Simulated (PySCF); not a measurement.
AlCl2H4N, neutral, multiplicity 1. Atoms are numbered in the order given.

```xyz
8

Al     0.6446    -0.1217     0.0000
H      2.1886    -0.4610     0.0000
Cl    -0.2071     0.6543     1.8026
Cl    -0.2071     0.6543    -1.8026
N     -0.2961    -1.9278     0.0000
H     -0.8935    -1.9882     0.8278
H      0.3339    -2.7316     0.0000
H     -0.8935    -1.9882    -0.8278
```

Geometry optimised at PBE0-D3(BJ)/def2-SVP.

Method: TDDFT-LC-ωPBE/def2-SVPD (PySCF 2.14.0).

Vertical excitations. Gas-phase values at a fixed geometry. State labels are in the subgroup Cs.

Computed UV-visible absorptions:
```tsv
state	symmetry	energy (eV)	λ (nm)	f	main pairs
S1	A'	7.98	155	0.084	HOMO→LUMO+1 41 %, HOMO→LUMO 37 %
S2	A"	8.28	150	0.003	HOMO−1→LUMO 36 %, HOMO→LUMO+3 29 %, HOMO−1→LUMO+1 17 %
S3	A'	8.36	148	0.109	HOMO→LUMO 49 %, HOMO→LUMO+1 28 %
S4	A"	8.49	146	0.065	HOMO−2→LUMO 41 %, HOMO−2→LUMO+1 14 %, HOMO→LUMO+3 11 %, HOMO−1→LUMO 9 %
S5	A"	8.67	143	0.000	HOMO−1→LUMO+1 39 %, HOMO−1→LUMO 33 %, HOMO−1→LUMO+6 8 %
S6	A'	8.74	142	0.244	HOMO−3→LUMO 52 %, HOMO−3→LUMO+1 13 %, HOMO−1→LUMO+3 8 %
S7	A"	8.76	142	0.105	HOMO−2→LUMO+1 30 %, HOMO→LUMO+3 28 %, HOMO→LUMO+4 9 %, HOMO−1→LUMO+1 6 %
S8	A'	9.07	137	0.023	HOMO−3→LUMO+1 39 %, HOMO−3→LUMO 20 %, HOMO−1→LUMO+3 7 %, HOMO−3→LUMO+6 7 %
S9	A"	9.07	137	0.131	HOMO−2→LUMO 34 %, HOMO−2→LUMO+1 23 %, HOMO→LUMO+3 7 %, HOMO−1→LUMO+1 7 %
S10	A'	9.19	135	0.147	HOMO−4→LUMO 22 %, HOMO−1→LUMO+3 21 %, HOMO−3→LUMO+1 14 %, HOMO→LUMO+2 9 %
T1	A'	7.20	172	0	HOMO→LUMO+1 49 %, HOMO→LUMO 10 %
T2	A"	7.73	160	0	HOMO→LUMO+3 62 %
T3	A'	7.92	156	0	HOMO→LUMO 61 %
T4	A"	8.10	153	0	HOMO−1→LUMO+1 38 %, HOMO−1→LUMO 23 %, HOMO−1→LUMO+13 6 %
```
Triplets are in the Tamm–Dancoff approximation, which puts them higher than full response would, so one can lie above its singlet here.
